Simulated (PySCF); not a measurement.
Ionisation energy of Cm⁹⁴⁺ by level of theory

Cm⁹⁴⁺ 1s2 (1S) → Cm⁹⁵⁺ 1s1 (2S), as a difference of total energies. Computed with PySCF 2.14 in an uncontracted even-tempered set (15 s from 360 bohr⁻², ratio 2.2; 7 p from 550 bohr⁻², ratio 2.4; 4 d from 1600 bohr⁻², ratio 2.4; 3 f from 2500 bohr⁻², ratio 2.4; 3 g from 3700 bohr⁻², ratio 2.4), with the non-relativistic Hamiltonian (point nucleus). Correlated levels: nothing frozen; virtual orbitals above 40 to 60 times the deepest correlated orbital energy dropped. The calculations carry no spin-orbit coupling.

| method | ionisation energy (eV) | difference from reference (eV) |
| --- | --- | --- |
| UHF | 123760.4 | -19550.6 |
| LDA | 123652.1 | -19658.9 |
| PBE | 123744.7 | -19566.3 |
| PBE0 | 123748.9 | -19562.1 |
| r2SCAN | 123761.7 | -19549.3 |
| B97-3 | 123756.0 | -19555.0 |
| BHandHLYP | 123758.3 | -19552.7 |
| MP2 (all electrons) | 123761.6 | -19549.4 |
| SCS-MP2 (all electrons) | 123761.8 | -19549.2 |

Reference: 143311 ± 4 eV (theoretical estimate listed by NIST; NIST Atomic Spectra Database, ionization energies).

The gap to the reference is mostly relativistic.
